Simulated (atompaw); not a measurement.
## Plane-wave convergence, PAW (atompaw) potential for plutonium (Pu)

- Element: plutonium
- Generator: atompaw 4.2.0.5
- Type: PAW
- Functional: PBEsol
- Relativity: scalar-relativistic
- Frozen core: [Xe] 4f14 5d10
- Valence charge: 16
- Reference configuration: 5f5.5 6s2 6p6 6d0.5 7s2 7p0
- Partial waves: 6s (bound): rc 2.35 bohr; 7s (bound): rc 2.65 bohr; 6p (bound): rc 2.15 bohr; 7p (bound, empty): rc 2.85 bohr; 6d (bound): rc 3.00 bohr; 6d channel at 1 Ry: rc 3.00 bohr; 5f (bound): rc 3.00 bohr; 5f channel at 1.4 Ry: rc 3.00 bohr
- Local potential: ultrasoft scheme with l = 4 at 1 Ry, radius 3.00 bohr
- Core correction: smooth core density matched at 1.85 bohr
- Augmentation charge: sinc compensation charge, radius 2.35 bohr; PAW radius 3.00 bohr; waves and projectors: custom polynom gramschmidtortho

The pseudo-atom Hamiltonian at the reference potential is diagonalised in spherical Bessel functions j_l(qr) that vanish at 20 bohr, with q² up to the cutoff. All-electron valence levels (Ry): 6s -3.7161, 7s -0.3062, 6p -1.7320, 7p -0.0760, 6d -0.1309, 5f -0.2604.

How do the lowest levels (Ry) of each channel move with the cutoff, and are there ghosts?

```tsv
cutoff (Ry)	s #1	s #2	s #3	p #1	p #2	p #3	d #1	f #1	Σ f·Δε (mRy)
8	-3.7113	-0.3059	0.0018	-1.6750	-0.0755	0.0516	-0.1296	-0.1120	1169.6
12	-3.7152	-0.3061	0.0018	-1.7301	-0.0758	0.0515	-0.1307	-0.2582	25.7
15	-3.7155	-0.3062	0.0018	-1.7316	-0.0758	0.0515	-0.1308	-0.2593	10.0
21	-3.7160	-0.3062	0.0018	-1.7318	-0.0759	0.0515	-0.1309	-0.2602	2.8
25	-3.7160	-0.3062	0.0018	-1.7320	-0.0759	0.0515	-0.1309	-0.2604	0.7
35	-3.7161	-0.3062	0.0018	-1.7320	-0.0759	0.0515	-0.1309	-0.2604	0.1
400	-3.7161	-0.3062	0.0018	-1.7320	-0.0759	0.0515	-0.1309	-0.2605	0.0
```

Result: no extra level below or beside the all-electron valence levels (s, p, d, f tested); 10 mRy is reached at 18 Ry and 1 mRy at 25 Ry.

Time and hardware: the atompaw run behind this took 24 s of wall time on one thread (processor not recorded).
